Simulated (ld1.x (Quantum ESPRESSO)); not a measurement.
## Pseudopotential generation for tantalum (Ta): PAW, LDA (PZ), fully relativistic.

Input for ld1.x (Quantum ESPRESSO) 7.5:

```
&input
   title='Ta', zed=73., rel=2, dft='PZ', iswitch=3,
   config='[Xe] 4f14 5d3 6s1 6p1', rel_dist='average',
   nld=5, rlderiv=2.45, eminld=-7.0, emaxld=5.0, deld=0.02
 /
 &inputp
   pseudotype=3, lpaw=.true., tm=.true., lloc=-1, rcloc=1.85,
   nlcc=.true., new_core_ps=.true.,
   which_augfun='BESSEL', rmatch_augfun=1.15,
   file_pseudopw='Ta.UPF', file_wfcaegen='ae.wfc', file_wfcncgen='nc.wfc', file_beta='beta', file_chi='chi', file_wfcusgen='us.wfc'
 /
6
5S  1  0   2.00   0.00  1.40  1.55  0.0
6S  2  0   1.00   0.00  1.40  1.55  0.0
5P  2  1   6.00   0.00  1.70  1.90  0.0
6P  3  1   1.00   0.00  1.70  1.90  0.0
5D  3  2   3.00   0.00  2.00  2.25  0.0
5D  3  2   0.00   1.05  2.00  2.25  0.0
 &test
   configts(1)='5s2 5p6 5d3 6s1 6p1'
 /
```

Command:

```bash
ld1.x < Ta.in > Ta.out
```

Output (shortened: banner, matrices, multipoles, cross overlaps and the repeated all-electron block are left out):

```
[... start of the log left out ...]
     Speed at rcutus      0.461 a.u.,  v/c =  0.003365,  (v/c)^2 = -0.00001132

     Wfc 5P LC norm =  0.99972298 SC norm =  0.00027652 missing  0.00000050
     Speed at rcutus      0.302 a.u.,  v/c =  0.002200,  (v/c)^2 = -0.00000484

     Wfc 6P LC norm =  0.99997490 SC norm =  0.00002441 missing  0.00000068
     Speed at rcutus      0.320 a.u.,  v/c =  0.002336,  (v/c)^2 =  0.00000546

     Wfc 6P LC norm =  0.99997960 SC norm =  0.00001705 missing  0.00000335
     Speed at rcutus      0.184 a.u.,  v/c =  0.001345,  (v/c)^2 =  0.00000181

     Wfc 5D LC norm =  0.99988758 SC norm =  0.00011237 missing  0.00000005
     Speed at rcutus      0.692 a.u.,  v/c =  0.005048,  (v/c)^2 =  0.00002548

     Wfc 5D LC norm =  0.99989665 SC norm =  0.00009771 missing  0.00000564
     Speed at rcutus      0.710 a.u.,  v/c =  0.005180,  (v/c)^2 =  0.00002684
      Wfc-us  5S rcutus= 1.544  Estimated cut-off energy=    22.30 Ry
      Wfc-us  6S rcutus= 1.544  Estimated cut-off energy=    42.49 Ry
      Wfc-us  5P rcutus= 1.886  Estimated cut-off energy=    23.96 Ry
      Wfc-us  5P rcutus= 1.886  Estimated cut-off energy=    23.55 Ry
      Wfc-us  6P rcutus= 1.886  Estimated cut-off energy=    44.09 Ry
      Wfc-us  6P rcutus= 1.886  Estimated cut-off energy=    41.71 Ry
      Wfc-us  5D rcutus= 2.247  Estimated cut-off energy=    22.75 Ry
      Wfc-us  5D rcutus= 2.247  Estimated cut-off energy=    22.66 Ry
      Wfc-us  5D rcutus= 2.247  Estimated cut-off energy=    34.45 Ry
      Wfc-us  5D rcutus= 2.247  Estimated cut-off energy=    60.26 Ry

     Required augmentation: BESSEL   radius:    1.150000
     Suggested rho cutoff for augmentation:  73.99 Ry

 %%%%%%%%%%%%%%%%%%%%%%%%%%%%%%%%%%%%%%%%%%%%%%%%%%%%%%%%%%%%%%%%%%%%%%%%%%%%%%
     Error in routine new_paw_hamiltonian (1):
     negative rho
 %%%%%%%%%%%%%%%%%%%%%%%%%%%%%%%%%%%%%%%%%%%%%%%%%%%%%%%%%%%%%%%%%%%%%%%%%%%%%%

     stopping ...
```

The run stopped because the spherical valence density built from the smooth waves and the augmentation charge turned negative at some radius.

The run took about 0.19 s on one core of a shared server CPU.
